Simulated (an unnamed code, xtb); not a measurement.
## CH3FGaO+: which of two structures lies lower

Structure X: a singlet given by its coordinates. Structure Y: a singlet given by its coordinates. Both are gas-phase species (loosely bound parts included), relaxed with r2SCAN-D4/def2-SVP.

X (Å):

```yaml
atoms:
  - { symbol: C, position_ang: [-0.4328, -0.2485, 1.2776] }
  - { symbol: F, position_ang: [1.1228, -0.4599, 0.8280] }
  - { symbol: Ga, position_ang: [3.0227, -0.1238, 0.2331] }
  - { symbol: O, position_ang: [-1.1269, 0.0610, 0.2182] }
  - { symbol: H, position_ang: [-1.4440, -0.7238, -0.2606] }
  - { symbol: H, position_ang: [-0.5843, -1.2315, 1.7418] }
  - { symbol: H, position_ang: [-0.2985, 0.5982, 1.9580] }
```

Close contacts (Å): C1–F2 1.63, C1–O4 1.30, F2–Ga3 2.02, C1–H6 1.10, C1–H7 1.09, O4–H5 0.97.

Y (Å):

```yaml
atoms:
  - { symbol: C, position_ang: [-0.3867, -0.9407, -0.8692] }
  - { symbol: F, position_ang: [0.7995, -0.3554, 1.7855] }
  - { symbol: Ga, position_ang: [-0.2053, 0.9525, 1.3004] }
  - { symbol: O, position_ang: [-0.7491, 0.1557, -0.4331] }
  - { symbol: H, position_ang: [0.3032, -1.5886, -0.2924] }
  - { symbol: H, position_ang: [-0.7691, -1.2632, -1.8553] }
  - { symbol: H, position_ang: [-0.7802, 2.3167, 1.6243] }
```

Close contacts (Å): C1–O4 1.23, F2–Ga3 1.72, Ga3–O4 1.98, C1–H5 1.11, C1–H6 1.11, Ga3–H7 1.52.

Question: Estimate which is lower in electronic energy at CCSD(T)/def2-TZVP, and by roughly how much.

Answer: The CCSD(T)/def2-TZVP calculation puts structure X lower, by 1.48 kcal/mol.

Level by level:

```csv
level,geometry,E(Y) − E(X) (kcal/mol),departure from the last row (kcal/mol),"job, with rough time for the two"
r2SCAN-D4/def2-SVP,r2SCAN-D4/def2-SVP,+8.27,+6.79,"optimisation, 93 s"
HF/def2-TZVP,r2SCAN-D4/def2-SVP,+0.08,−1.40,part of the CCSD(T) run
MP2/def2-TZVP,r2SCAN-D4/def2-SVP,−0.74,−2.22,part of the CCSD(T) run
CCSD(T)/def2-TZVP,r2SCAN-D4/def2-SVP,+1.48,,"single point, 69 s"
```

MP2/def2-TZVP puts the two in the other order. HF/def2-TZVP finds them nearly level. The largest departure from CCSD(T)/def2-TZVP is that of r2SCAN-D4/def2-SVP, 6.79 kcal/mol. Levels run at GFN2-xTB geometries aren't shown.

With harmonic frequencies from r2SCAN-D4/def2-SVP (ideal gas, rigid rotor, one conformer each, 600 K, 1 atm): on the last row, ΔE + ΔZPE = −2.36 kcal/mol. A mode under 50 cm⁻¹ makes harmonic enthalpies and free energies unreliable, so none is given. The zero-point term alone reverses the order.

The correlated steps freeze 12 core orbitals; the filled d shell of Ga is correlated, in a basis made for valence electrons. Run with the unnamed code; the last row on 2 threads of Intel(R) Xeon(R) Platinum 8259CL CPU @ 2.50GHz (Skylake/Cascade Lake) on a shared host.
